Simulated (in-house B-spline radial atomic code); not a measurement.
RPA and G0W0 for the polonium ion Po⁺, [Xe] 4f14 5d10 6s2 6p3, highest spin, as one setting changes: the share of exact exchange in the PBE hybrid start. A dash marks a level of low quasi-particle weight. Computed with an all-electron radial atomic-structure program (B-spline basis): all electrons, scalar-relativistic (spin-free one-electron X2C), finite nucleus, each spin shell either full or empty, empty states to l = 9 with an (l + 1/2)⁻⁴ tail; G0W0 by contour deformation at full frequency.

Without the two-electron picture change, the correlation of inner shells comes somewhat too large for so heavy an element.

Spin-orbit coupling, left out, splits p levels strongly here.

```csv
share of exact exchange in the PBE hybrid start,mean-field level (eV),G0W0 level (eV),RPA correlation (Eh)
0,-13.814,6p up -18.115,-7.4412
0.1,-14.296,6p up -18.174,-7.3896
0.2,-14.781,6p up -18.219,-7.3393
0.3,-15.268,6p up -18.254,-7.2904
0.4,-15.757,6p up -18.282,-7.2427
0.5,?,?,?
0.6,-16.739,6p up -18.320,-7.1507
0.7,-17.233,6p up -18.334,-7.1062
0.8,-17.728,6p up -18.344,-7.0628
0.9,?,?,?
1,-18.722,6p up -18.357,-6.9786
```

Task: What belongs in the row for 0.5?

Result: mean-field level (eV): -16.247; G0W0 level (eV): 6p up -18.304; RPA correlation (Eh): -7.1961.

Task: What belongs in the row for 0.9?

Result: mean-field level (eV): -18.224; G0W0 level (eV): 6p up -18.351; RPA correlation (Eh): -7.0203.

Task: At what share of exact exchange does G0W0 leave the highest level unchanged?

Result: Near 0.93, where the shift changes sign (-0.127 eV at 0.9, +0.365 eV at 1).

Run times: 10 timed runs behind this took 18 to 19 s of wall time each (median 19 s), on one thread (processor not recorded).
